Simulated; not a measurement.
Reaction (formal exchange of groups at a Ge–Cl bond): `[CH3][Ge]([OH])([OH])[Cl]` + SiH₄ → `[CH3][Ge]([OH])([OH])[SiH3]` + HCl

Isolated molecules relaxed with PBE0-D4/def2-TZVP; ΔE leaves out vibrations. CCSD(T)/CBS is the MP2 limit (def2-TZVPP, def2-QZVPP) plus CCSD(T) − MP2 in def2-TZVPP, frozen cores. This one scheme is used for every species. Functionals use def2-TZVPP. For Ge outer-core shells are correlated without core-valence functions, which leaves a few kJ/mol of doubt a bond. Scalar relativity is left out up to krypton. Each species was taken in one conformer, which may not be the lowest.

CCSD(T)/CBS gives +81.5 kJ/mol.

Question: Another level gave +85.6 kJ/mol. Which?
A. PBE-D4/def2-TZVPP
B. SCS-MP2/def2-TZVPP
C. r2SCAN/def2-TZVPP
D. PBE0/def2-TZVPP

Answer: C. r2SCAN 85.6, PBE-D4 72.0, PBE0 79.9, SCS-MP2/def2-TZVPP 91.2 kJ/mol.

Largest T1 diagnostic among the species: 0.012.

From PBE to PBE0 (25 % exact exchange), in def2-TZVPP and without D4, ΔE moves by +6.3 kJ/mol. In def2-TZVPP, CCSD(T) changes the Hartree–Fock value by −25.0 kJ/mol (the triples alone add −1.6 kJ/mol) and MP2 changes it by −19.0 kJ/mol.

CCSD(T)/CBS has its own doubt, a few kJ/mol and more with outer-core shells, so smaller differences from it don't rank the levels.

Wall times of runs on species here: PBE0-D4/def2-TZVP relaxation (4 runs), 0.65 to 54 s each. They ran on 2 to 4 threads of AMD EPYC 7R13 (where recorded), plus one NVIDIA H100 GPU for one of the runs. Some shared hosts and GPUs; development build.
